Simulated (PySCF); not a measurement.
NMR data simulated for an unnamed compound:

¹H NMR (400 MHz, computed): δ 8.51 (d, 1H), 8.36 (s, 1H), 7.45 (m, 1H), 7.39 (m, 1H), 4.29 (br s, 1H).

¹³C{¹H} NMR (computed): δ 159.3 (C), 147.5 (CH), 140.5 (CH), 129.1 (CH), 126.7 (CH).

Non-relativistic Hamiltonian, in vacuum, one conformer. GFN2-xTB geometry; GIAO PBE0/pcSseg-1 shieldings; PySCF 2.14.0 with density-fitted response routines.

Scale: TMS for ¹H, ¹³C (reference shieldings calculated alike).

**Question.** Which of these does the molecule contain: a heteroaromatic ring, an NH or NH2 group, a methoxy group, an OH group, a Si–CH3 group?

**Answer.** 
- A heteroaromatic ring: yes.
- An NH or NH2 group: no.
- A methoxy group: no.
- An OH group: yes (δH 4.29 (br s)).
- A Si–CH3 group: no.

The data belong to 3-Hydroxypyridine (Oc1cccnc1, C5H5NO); they needn't prove each group on their own.

Carbon signals by region: 5 in the sp2 and nitrile region (100–160 ppm).

OH and NH positions are those of a molecule without intermolecular hydrogen bonds; in solution they move with solvent, concentration and temperature, and exchange usually removes their couplings. Shifts are as computed. Against solution values, carbons near 30 ppm lie about +3 ppm off and those near 130 ppm about +5 ppm. Of 246 compounds with measured shifts, 49 miss one by over three times the rms of a fit or turn the order of signals round; such compounds aren't used in these exercises. No couplings were computed; multiplicities are counted from neighbouring protons, with m where these are inequivalent, close in shift, in a saturated or five-membered ring or joined by F or P, and br s for small geminal =CH2 splittings.

The PBE0/pcSseg-1 NMR shielding run behind this (12 atoms in its input) took 14 s on one thread (processor not recorded).
